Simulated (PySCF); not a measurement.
Si(H)(NH2)3 (H7N3Si), SMILES N[SiH](N)N. Atoms are numbered in the order given.

```xyz
11

Si     0.3364    -0.0785     0.0000
N     -0.2310    -0.6796    -1.5204
N     -0.2310    -0.6796     1.5204
N     -0.1564     1.5731     0.0000
H      1.7892    -0.4457     0.0000
H      0.1656    -1.5283    -1.9061
H     -1.2049    -0.5770    -1.7833
H      0.1656    -1.5283     1.9061
H     -1.2049    -0.5770     1.7833
H     -0.0453     2.1287    -0.8394
H     -0.0453     2.1287     0.8394
```
Charge 0, spin multiplicity 1.

Geometry: PBE0-D3(BJ)/def2-SVP. One conformer was computed; it need not be the lowest.

These are CAM-B3LYP/def2-TZVP (PySCF) values and carry that method's errors.

Atomic charges (e):

| atom | IAO | meta-Löwdin | Löwdin |
|---|---|---|---|
| Si1 | 1.26 | ? | -0.06 |
| N2 | -0.88 | ? | -0.27 |
| N3 | -0.88 | ? | -0.27 |
| N4 | -0.88 | ? | -0.26 |
| H5 | -0.20 | ? | -0.05 |
| H6 | 0.26 | ? | 0.15 |
| H7 | 0.26 | ? | 0.15 |
| H8 | 0.26 | ? | 0.15 |
| H9 | 0.26 | ? | 0.15 |
| H10 | 0.27 | ? | 0.16 |
| H11 | 0.27 | ? | 0.16 |

Q: Fill in the missing entries. (The exact figures need the calculation; the answer reports its results.)

A: 
- Si1, meta-Löwdin: 1.06
- N2, meta-Löwdin: -0.76
- N3, meta-Löwdin: -0.76
- N4, meta-Löwdin: -0.75
- H5, meta-Löwdin: -0.17
- H6, meta-Löwdin: 0.23
- H7, meta-Löwdin: 0.23
- H8, meta-Löwdin: 0.23
- H9, meta-Löwdin: 0.23
- H10, meta-Löwdin: 0.24
- H11, meta-Löwdin: 0.24

Q: Give the Mayer and Wiberg (Löwdin basis) orders of the bonds. (Estimate from the structure and the level; the computed values follow.)

A: 
```json
[
 {"bond": "Si1–N2", "Mayer": "1.11", "Wiberg": "1.51"},
 {"bond": "Si1–N3", "Mayer": "1.11", "Wiberg": "1.51"},
 {"bond": "Si1–N4", "Mayer": "1.13", "Wiberg": "1.51"},
 {"bond": "Si1–H5", "Mayer": "0.95", "Wiberg": "0.90"},
 {"bond": "N2–H6", "Mayer": "0.93", "Wiberg": "0.96"},
 {"bond": "N2–H7", "Mayer": "0.92", "Wiberg": "0.96"},
 {"bond": "N3–H8", "Mayer": "0.93", "Wiberg": "0.96"},
 {"bond": "N3–H9", "Mayer": "0.92", "Wiberg": "0.96"},
 {"bond": "N4–H10", "Mayer": "0.93", "Wiberg": "0.96"},
 {"bond": "N4–H11", "Mayer": "0.93", "Wiberg": "0.96"}
]
```
